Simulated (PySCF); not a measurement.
Ionisation energy of Lr⁸⁰⁺ by level of theory

Lr⁸⁰⁺ [Ar] 3d5 [3d3/2^4 3d5/2^1, M_J = 5/2] → Lr⁸¹⁺ [Ar] 3d4 [3d3/2^4, M_J = 0], as a difference of total energies. All numbers are calculated (PySCF 2.14, the two-component X2C-1e Hamiltonian, in an uncontracted even-tempered set (14 s from 33 bohr⁻², ratio 2.8; 13 p from 43 bohr⁻², ratio 2.8; 8 d from 43 bohr⁻², ratio 2.8; 3 f from 140 bohr⁻², ratio 3)). Correlated levels: [Ne] frozen; the 68 highest virtual spinors dropped. "Screened" scales the spin-orbit matrix elements by Boettger's factors to mimic the two-electron term; Breit and QED terms are absent.

```csv
method,ionisation energy (eV)
GHF (spin-free),11103.1
GMP2 (spin-free),11103.1
GHF (screened spin-orbit),10923.9
GMP2 (screened spin-orbit),10923.8
```

Breit and QED terms and the two-electron picture change are absent.

The spin-free rows relax to the high-spin LS determinant and lack the spin-orbit shift.

The labels give the starting determinants; with spin-orbit coupling the two ends relaxed to ⟨J²⟩ = 8.75, ⟨L²⟩ = 7.55, ⟨S²⟩ = 2.72 and ⟨J²⟩ = 0.00, ⟨L²⟩ = 2.68, ⟨S²⟩ = 2.68.

For comparison: 10920 ± 150 eV (theoretical estimate listed by NIST; NIST Atomic Spectra Database, ionization energies).
